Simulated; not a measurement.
Series [CuL2]+: vertical EA (eV) at several levels, gas phase, relaxed structures. Names give formal oxidation states. The structures are stationary points that may keep the symmetry of their start. Remarks come from the PBE and PBE0 runs and from stability tests at other levels; not every state was tested. HOMO above LUMO (over both spins in singlets and doublets, within one spin in higher multiplets; at PBE or PBE0), or a gap under 0.15 eV within one spin, warns that the state may not be the lowest or that an electron is smeared out.

```csv
species,state,geometry,PBE-D4/def2-TZVP,r2SCAN-D4/def2-TZVP,remarks
[Cu(N2)2]+ (CuN4⁺),singlet to doublet,PBE-D4/def2-SVP,5.85,5.81,gap within one spin near zero at PBE or PBE0 (neutral doublet)
[Cu(CO)2]+ (CuC2O2⁺),singlet to doublet,B3LYP-D4/def2-SVP,6.04,6.04,–
[Cu(H2O)2]+ (CuO2H4⁺),singlet to doublet,PBE0-D4/def2-TZVP,4.40,4.18,–
[Cu(NH3)2]+ (CuN2H6⁺),singlet to doublet,PBE0-D4/def2-TZVP,3.61,3.43,–
[Cu(C2H2)2]+ (C4H4Cu⁺),singlet to doublet,B3LYP-D4/def2-SVP,4.44,4.35,gap within one spin near zero at PBE or PBE0 (neutral doublet)
[Cu(PH3)2]+ (CuP2H6⁺),singlet to doublet,PBE-D4/def2-SVP,3.87,3.82,gap within one spin near zero at PBE or PBE0 (neutral doublet)
```

(1) Estimate the column for PBE0-D4/def2-TZVP.

(1) [Cu(N2)2]+ (CuN4⁺) 5.47; [Cu(CO)2]+ (CuC2O2⁺) 5.78; [Cu(H2O)2]+ (CuO2H4⁺) 4.10; [Cu(NH3)2]+ (CuN2H6⁺) 3.39; [Cu(C2H2)2]+ (C4H4Cu⁺) 4.22; [Cu(PH3)2]+ (CuP2H6⁺) 3.62.

Over the 6 species that have every level, the mean is 4.70 at PBE-D4/def2-TZVP, 4.60 at r2SCAN-D4/def2-TZVP, 4.43 at PBE0-D4/def2-TZVP.

Timing: 78 timed runs behind this (inputs of 5 to 9 atoms) took 0.85 to 74 s of wall time each (median 4.9 s), on 2 to 4 threads of various Arm Neoverse and Intel Xeon processors. Of these: PBE-D4/def2-TZVP single point (24 runs, 5 to 9 atoms), 0.85 to 25 s each; PBE0-D4/def2-TZVP relaxation (2 runs, 7 to 9 atoms), 6 to 18 s each. The times give a sense of scale, and aren't a controlled comparison. The hosts were shared, and the program was a development build.
